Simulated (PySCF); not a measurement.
Family: inverted singlet-triplet and singlet-fission chromophores. Isolated molecules, 0 K electronic values unless said otherwise. Each species was relaxed from one start; no search for lower structures was made at this level. Strings in code marks are SMILES.

Quantity: electronic energy of isomers of C8H6 relative to pentalene `C1=CC2=CC=CC2=C1`, in kJ/mol.

Level 1: B3LYP-D3(BJ)/def2-SVP // PBE-D3(BJ)/def2-SVP (PySCF)
Level 2: PBE-D3(BJ)/def2-SVP (PySCF)
Level 3: B3LYP/3-21G // PBE-D3(BJ)/def2-SVP (PySCF)
Level 4: M06-2X/6-31G* // PBE-D3(BJ)/def2-SVP (PySCF)

| species | level 1 | level 2 | level 3 | level 4 |
|---|---|---|---|---|
| calicene `C1=CC(=C2C=C2)C=C1` | 142.6 | 140.7 | 178.3 | 129.0 |
